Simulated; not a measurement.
A set of 12 reactions (redistribution), with CCSD(T)/CBS values in kJ/mol:

| reaction | ΔE |
| --- | --- |
| `O[SiH](F)[SiH2]Br` + `C[NH][GeH3]` → `O[SiH](F)[NH][GeH3]` + `C[SiH2]Br` | -188.8 |
| `COBS` + `C=C[Si](O)(O)S` → `COB(S)S` + `C=C[SiH](O)O` | 7.6 |
| `[GaH2][I]` + `FB(F)I` → `[I][GaH][I]` + `FBF` | -96.1 |
| `C[O][GeH]([CH3])[SH]` + `[CH3][SnH]([F])[NH]C(C)(C)C` → `C[O][GeH]([CH3])[NH]C(C)(C)C` + `[CH3][SnH]([F])[SH]` | -24.2 |
| `CO[Si](Cl)(Cl)Cl` + `OC1(O)BC1` → `O[Si](Cl)(Cl)Cl` + `COC1(O)BC1` | -7.3 |
| `C=CO[Si](F)(F)F` + `C[SiH2]BCl` → `F[Si](F)(F)BCl` + `C=CO[SiH2]C` | 20.3 |
| `BB(C)C` + `[NH2][Al]([OH])[CH2][SiH3]` → `BB(C)C[SiH3]` + `[CH3][Al]([NH2])[OH]` | -1.3 |
| `C[Si](N)(N)N` + `C[SiH2][GeH3]` → `C[SiH](N)N` + `NC[SiH2][GeH3]` | 165.9 |
| `OC[SiH2]F` + `C[N]([SiH3])[GeH3]` → `CN([SiH3])[SiH2]F` + `O[CH2][GeH3]` | -59.6 |
| `C[N](C)[GaH][Br]` + `[OH][Ga]([OH])[SH]` → `[OH][GaH][Br]` + `C[N](C)[Ga]([OH])[SH]` | 9.3 |
| `OC[SiH2]F` + `[F][GeH]([Cl])[GeH3]` → `F[SiH2][GeH]([F])[Cl]` + `O[CH2][GeH3]` | 44.2 |
| `F[Si](F)(F)Br` + `C[Si]Br` → `F[Si](F)(Br)Br` + `C[Si]F` | 29.9 |

Calculated with an electronic-structure code (gas phase, PBE0-D4/def2-TZVP geometries, no zero-point term in ΔE). CCSD(T)/CBS is the MP2 limit (def2-TZVPP, def2-QZVPP) plus CCSD(T) − MP2 in def2-TZVPP, frozen cores. This one scheme is used for every species. DFT in def2-TZVPP. B3LYP here is the variant with VWN-RPA as its local correlation; programs differ in this. Elements past krypton have def2 core potentials. For Br, Ga, Ge, I, Sn outer-core shells are correlated without core-valence functions, which leaves a few kJ/mol of doubt a bond. Scalar relativity is left out up to krypton. Each species was taken in one conformer, which may not be the lowest.

Question: Give the mean, mean absolute and largest difference (level minus CCSD(T)/CBS, kJ/mol) for: PBE-D4, r2SCAN-D4, PBE0-D4, B3LYP-D4, ωB97M-V, B2PLYP, PBE0, B3LYP, HF/def2-TZVPP, MP2/def2-TZVPP, SCS-MP2/def2-TZVPP, CCSD/def2-TZVPP, CCSD(T)/def2-TZVPP, SCS-MP2/def2-QZVPP. (Best estimate.)

Answer: the program gave:
| level | mean | mean absolute | largest |
| --- | --- | --- | --- |
| PBE-D4 | 2.1 | 5.6 | 28.0 |
| r2SCAN-D4 | 1.9 | 2.4 | 8.6 |
| PBE0-D4 | 1.5 | 3.2 | 16.1 |
| B3LYP-D4 | 0.4 | 3.0 | 10.0 |
| ωB97M-V | 0.2 | 2.7 | 8.1 |
| B2PLYP | 0.0 | 1.4 | -4.6 |
| PBE0 | 1.7 | 3.5 | 15.7 |
| B3LYP | 0.7 | 3.2 | 9.5 |
| HF/def2-TZVPP | -0.6 | 5.0 | -11.3 |
| MP2/def2-TZVPP | -1.0 | 2.3 | -11.2 |
| SCS-MP2/def2-TZVPP | -0.9 | 1.6 | -6.9 |
| CCSD/def2-TZVPP | 0.1 | 1.5 | -3.0 |
| CCSD(T)/def2-TZVPP | 0.2 | 1.2 | 3.7 |
| SCS-MP2/def2-QZVPP | -1.0 | 1.4 | -7.2 |

The largest T1 diagnostic in the set is 0.014, for `[OH][Ga]([OH])[SH]` (customary mark 0.02).

CCSD(T)/CBS is a level of theory with its own doubt, and the functionals carry their triple-zeta basis error, so these figures describe this set and don't rank the functionals.

Wall times of runs on species here (4 to 26 atoms): PBE-D4/def2-TZVPP single point (46 runs), 0.75 to 25 s each on 2 to 6 threads, plus one NVIDIA H100 GPU for 7 of the runs; B3LYP-D4/def2-TZVPP single point (46 runs), 0.85 to 22 s each on 2 to 6 threads, plus one NVIDIA H100 GPU for 7 of the runs; PBE0-D4/def2-TZVP relaxation (46 runs), 5.5 s to 3 min each on 2 to 6 threads, plus one NVIDIA H100 GPU for 10 of the runs; PBE0-D4/def2-TZVP vibrational analysis (31 runs), 14 s to 9.5 min each on 2 to 4 threads, plus one NVIDIA H100 GPU for one of the runs. They ran on various AMD EPYC, Arm Neoverse and Intel Xeon processors (where recorded). Some hosts and some GPUs were shared with other jobs. The program was a development build.
